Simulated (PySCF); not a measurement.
## Removing the step error of a finite difference

System: C4H13BO (SMILES CBC.COC), singlet, at a GFN2-xTB geometry. Level: PySCF with B3LYP/6-31G, polarisability. Sums are taken with unrounded values, so a last digit can differ.

Second differences of the energy in a field along z gave a polarisability along z of 56.749 bohr³ at step 0.02 and 57.238 bohr³ at step 0.05 (atomic units).

**Question.** Extrapolate to zero step.

**Answer.** The leading error of a symmetric difference goes as h², so A(h) = A0 + c h². Then c = (57.238 - (56.749))/(0.05² - 0.02²) = 233 (atomic units) and A0 = 56.749 - c × 0.02² = 56.656 bohr³. The analytic value from the same program and level is 56.662 bohr³: the smaller step missed it by 0.087, the extrapolation by -0.007.
